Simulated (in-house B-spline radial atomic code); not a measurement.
The outermost shell (largest non-relativistic mean radius) with and without relativity; Dirac values are averaged over j. Computed with a radial B-spline atomic code at the basis-set limit: non-relativistic Hartree-Fock and Dirac-Hartree-Fock, averages of the configuration (point nuclei without relativity, finite nuclei with it).

```csv
ion,configuration,outermost shell,radius non-relativistic (bohr),radius Dirac (bohr),radius change (%),level non-relativistic (eV),level Dirac (eV),spin-orbit splitting (eV)
Ne6+,[He] 2s2,2s,0.71178,0.71064,-0.15997,-203.833,-204.12,-
Cr6+,[Ne] 3s2 3p6,?,?,?,?,?,?,?
Ga6+,[Ar] 3d7,3d,0.67328,0.6751,0.27025,-145.913,-145.16,0.59649
Br6+,[Ar] 3d10 4s1,4s,1.4691,1.4474,-1.477,-100.381,-101.89,-
No6+,[Rn] 5f10,?,?,?,?,?,?,?
Sg6+,[Rn] 5f14,6p,1.4118,1.3022,-7.7593,-108.276,-118.87,29.3
```

(1) Fill in the row of Cr6+.

(2) Fill in the row of No6+.

Answers

(1) outermost shell: 3p; radius non-relativistic (bohr): 0.8781; radius Dirac (bohr): 0.87598; radius change (%): -0.24154; level non-relativistic (eV): -160.322; level Dirac (eV): -160.55; spin-orbit splitting (eV): 1.2953.

(2) outermost shell: 6p; radius non-relativistic (bohr): 1.4751; radius Dirac (bohr): 1.377; radius change (%): -6.649; level non-relativistic (eV): -103.663; level Dirac (eV): -111.81; spin-orbit splitting (eV): 23.224.

Time and hardware: 12 timed runs behind this took 0.03 to 1.8 s of wall time each (median 0.21 s), on one thread (processor not recorded).
